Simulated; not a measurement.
`C[O][GeH]([F])[O]C` + `[F][W]([F])(=[S])=[S]` → `C[O][GeH]([F])[F]` + `C[O][W]([F])(=[S])=[S]`  (redistribution)

Computed with an electronic-structure code on PBE0-D4/def2-TZVP structures; ΔE is electronic, products minus reactants. CBS: MP2 limit from def2 TZ/QZ plus the TZ coupled-cluster correction, frozen cores. Functionals use def2-TZVPP. B3LYP here is the variant with VWN-RPA as its local correlation; programs differ in this. Elements past krypton have def2 core potentials. For Ge, W outer-core shells are correlated without core-valence functions, which leaves a few kJ/mol of doubt a bond. Scalar relativity is left out up to krypton. Each species was taken in one conformer, which may not be the lowest.

`C[O][GeH]([F])[O]C`:

Cartesian coordinates in Å:
```
C -0.818 2.129 -0.268
O -0.780 0.717 -0.330
Ge 0.689 -0.116 -0.804
F 1.952 0.574 0.169
O 0.494 -1.798 -0.393
C 0.063 -2.174 0.904
H -0.669 2.586 -1.253
H -1.807 2.416 0.093
H -0.065 2.526 0.420
H 1.091 0.017 -2.268
H 0.813 -1.923 1.661
H -0.884 -1.696 1.170
H -0.079 -3.256 0.899
```

`[F][W]([F])(=[S])=[S]`:

```xyz
5

F    -1.569    0.931   -0.506
W    -0.083   -0.036   -0.008
F    -0.447   -1.813    0.316
S     1.363    0.096   -1.541
S     0.736    0.822    1.739
```

`C[O][GeH]([F])[F]`:

Z-matrix (Å, degrees):
```
C
O 1 1.421
H 1 1.094 2 111.4
H 1 1.091 2 107.2 3 -118.9
H 1 1.094 2 111.4 3 122.1
Ge 2 1.737 1 120.9 3 -61.0
F 6 1.722 2 109.2 1 -56.1
F 6 1.722 2 109.2 1 56.4
H 6 1.517 2 111.7 1 -179.8
```

`C[O][W]([F])(=[S])=[S]`:

Z-matrix (Å, degrees):
```
C
W 1 3.087
O 1 1.406 2 19.9
H 1 1.093 2 99.4 3 122.8
H 1 1.091 2 128.1 3 -1.6
H 1 1.093 2 98.7 3 -125.3
S 2 2.123 1 100.1 3 -123.1
F 2 1.854 1 126.2 3 2.0
S 2 2.123 1 99.3 3 126.4
```

Is it downhill or uphill in electronic energy at CCSD(T)/CBS, and by how much? (Best estimate.)

The calculation gave: Downhill: ΔE = -34.5 kJ/mol.

What do these levels give: B3LYP-D4, B2PLYP, PBE, SCS-MP2/def2-TZVPP, HF/def2-QZVPP, MP2/CBS(def2)? (Estimate.)

Computed: B3LYP-D4 -35.0, B2PLYP -36.1, PBE -30.8, SCS-MP2/def2-TZVPP -38.9, HF/def2-QZVPP -39.2, MP2/CBS(def2) -40.2 kJ/mol.

Largest T1 diagnostic among the species: 0.022, so the coupled-cluster value is less sure than usual.

Wall-clock times of runs on species here (5 to 13 atoms): PBE0-D4/def2-TZVPP single point (4 runs), 2.2 to 4.4 s each on 2 to 8 threads, plus one NVIDIA H100 GPU for one of the runs; MP2/def2-QZVPP single point (4 runs), 4.7 to 32 s each on 2 to 8 threads, plus one NVIDIA H100 GPU for one of the runs; PBE0-D4/def2-TZVP relaxation (4 runs), 18 to 52 s each on 2 to 8 threads, plus one NVIDIA H100 GPU for one of the runs; CCSD(T)/def2-TZVPP single point (4 runs), 7.5 s to 5.9 min each on 2 to 8 threads, plus one NVIDIA H100 GPU for one of the runs. They ran on various AMD EPYC and Arm Neoverse processors. The hosts and some GPUs were shared with other jobs. The program was a development build.
